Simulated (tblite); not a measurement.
Species: C3H16Ge3OSi.
Numbering: `[CH3:1][Si:2]([CH3:3])([CH3:4])[O:5][GeH2:6][GeH2:7][GeH3:8]` (hydrogens: H9, H10, H11 on C1; H12, H13, H14 on C3; H15, H16, H17 on C4; H18, H19 on Ge6; H20, H21 on Ge7; H22, H23, H24 on Ge8)

Structure used (GFN2-xTB), in Å, numbered top down from 1:
```xyz
24
C3H16Ge3OSi angstrom
C     -3.2966   -0.5893    0.0574
Si    -1.4371   -0.2053    0.0389
C     -1.1012    1.5726   -0.5719
C     -0.6567   -0.4455    1.7645
O     -0.7768   -1.2715   -1.0115
Ge     0.8302   -1.7328   -1.5364
Ge     2.3688    0.0948   -1.3700
Ge     2.9491    0.9936    0.7615
H     -3.7461   -0.4272   -0.9165
H     -3.8080    0.0476    0.7708
H     -3.4828   -1.6208    0.3361
H     -0.0431    1.8243   -0.4992
H     -1.6525    2.3036    0.0107
H     -1.3948    1.6888   -1.6118
H      0.4217   -0.2861    1.7321
H     -1.0694    0.2448    2.4930
H     -0.8260   -1.4542    2.1313
H      1.1620   -2.9459   -0.6758
H      0.5561   -2.2525   -2.9353
H      3.6583   -0.3765   -2.0181
H      1.9673    1.2105   -2.3149
H      1.9540    1.9483    1.3540
H      4.2434    1.7568    0.7087
H      3.1683   -0.0585    1.8125
```

Computed with GFN2-xTB (tblite): harmonic, unscaled wavenumbers at the GFN2-xTB geometry, gas phase. The method is semi-empirical: single wavenumbers can be off by several per cent or more. Modes of hydrogen on germanium can be 10 to 20 % off. One conformer, not necessarily the lowest.

Harmonic wavenumbers (cm⁻¹): 31.0, 35.1, 50.5, 54.9, 64.1, 83.2, 93.0, 108.9, 119.9, 140.0, 158.1, 170.5, 193.2, 214.6, 237.0, 255.3, 277.6, 281.4, 342.8, 409.5, 411.2, 438.4, 561.6, 610.6, 618.3, 633.4, 676.4, 723.6, 739.6, 770.3, 783.5, 787.1, 791.1, 811.0, 837.9, 845.9, 851.3, 864.6, 869.3, 876.4, 915.0, 1365.8, 1367.5, 1371.1, 1470.6, 1475.8, 1478.8, 1483.2, 1485.0, 1486.9, 1778.3, 1830.7, 1868.8, 1899.1, 1906.1, 1997.4, 2007.9, 2977.7, 2984.6, 3030.7, 3034.3, 3048.4, 3051.1, 3052.5, 3053.3, 3057.5.

A = 741.9, B = 397.2, C = 300.2 MHz; mass 317.861 u (most abundant isotopes); point group C1, symmetry number 1.

Zero-point energy?

½Σν̃ = 36150 cm⁻¹ = 432.45 kJ/mol.

What is S at 350 K and 1 bar for an ideal gas of classical rigid rotors and harmonic oscillators?

Translation 184.05, rotation 138.24, vibration 316.10: S = 638.4 J/(mol K).

And Cp and H(350 K) − H(0)?

Cp = 286.54 J/(mol K), of which vibrations give 253.28 (their classical limit is 66 R = 548.8); H(350 K) − H(0) = 63.83 kJ/mol without the zero-point energy, 52.19 from vibrations.

Blend soft modes into free rotors: weight 1/[1 + (100 cm⁻¹/ν̃)⁴] for the oscillator and the rest for a rotor with moment μB/(μ + B), μ = h/(8π²ν), B = 10⁻⁴⁴ kg m². What vibrational entropy results?

278.68 J/(mol K) in place of 316.10, which changes −T·S at 350 K by +13.10 kJ/mol.

Which modes carry the vibrational entropy at 350 K?

31.0 cm⁻¹: 25.45; 35.1 cm⁻¹: 24.42; 50.5 cm⁻¹: 21.40; 54.9 cm⁻¹: 20.71; 64.1 cm⁻¹: 19.43; 83.2 cm⁻¹: 17.28 J/(mol K); the other 60 give 187.42 together.

How do the functions run with temperature in this model?

| T (K) | S (J/(mol K)) | Cp (J/(mol K)) | H − H(0) (kJ/mol) | G − H(0) (kJ/mol) | ln q(vib) |
| --- | --- | --- | --- | --- | --- |
| 50 | 301.1 | 94.6 | 3.04 | -12.02 | 1.94 |
| 100 | 382.4 | 141.9 | 9.04 | -29.21 | 5.38 |
| 298.15 | 594.5 | 261.4 | 49.62 | -127.63 | 17.36 |
| 373.15 | 657.1 | 297.0 | 70.59 | -174.60 | 21.26 |
| 500 | 751.1 | 346.2 | 111.51 | -264.05 | 27.33 |
| 750 | 905.6 | 415.4 | 207.33 | -471.86 | 37.86 |
| 1000 | 1031.8 | 461.1 | 317.28 | -714.51 | 46.97 |

q(vib) and H(0) count from the zero-point level.

Hindered rotation and anharmonicity are outside this model. Other conformers, if any are populated, would add a mixing term that is left out. The structure is chiral; the term R ln 2 for an equal mix with its mirror image is left out.

The GFN2-xTB harmonic vibrations run behind this (24 atoms in its input) took 3.2 s on one thread of Arm Neoverse N1, with a peak memory of 0.19 GiB. The host was shared, so the time is rough.
